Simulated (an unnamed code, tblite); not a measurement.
Cost and result up the ladder for PPPSb tetrahedron (SbP3) (4 atoms). The state is a singlet with charge 0. Geometry: PBE0-D4/def2-SVP.

```
atom   x (Å)   y (Å)   z (Å)
  P1   0.275  -1.239  -0.568
  P2   0.382   0.942  -0.949
  P3  -1.386   0.081   0.073
 Sb4   0.730   0.217   1.444
```

The unnamed code on 4 threads of Intel Xeon on a shared host; xTB runs through tblite. Times are rough, summed over both states, and most runs start from the orbitals of an earlier one. PBE0-D4/def2-TZVP serves as the yardstick here, not as an exact answer. The other state is a doublet.

In the def2 sets Sb takes a core potential; there is no spin–orbit coupling. The xTB rows come from tblite. HOMO above LUMO, or a gap near zero within one spin, warns that the state may not be the lowest or that an electron is smeared out.

Raw xTB energies of ions are shifted by several eV.

```tsv
level	functions	wall time	vertical IE (eV)	difference from PBE0-D4/def2-TZVP (eV)	remarks
GFN1-xTB	36	–	13.67	4.83	–
GFN2-xTB	36	–	12.82	3.97	–
PBE-D4/def2-TZVP	161	18 s	8.77	-0.08	gap within one spin near zero (+1 doublet)
PBE0-D4/def2-TZVP	161	30 s	8.85	0.00	–
r2SCAN-D4/def2-TZVP (with forces)	161	41 s	8.86	0.01	–
```
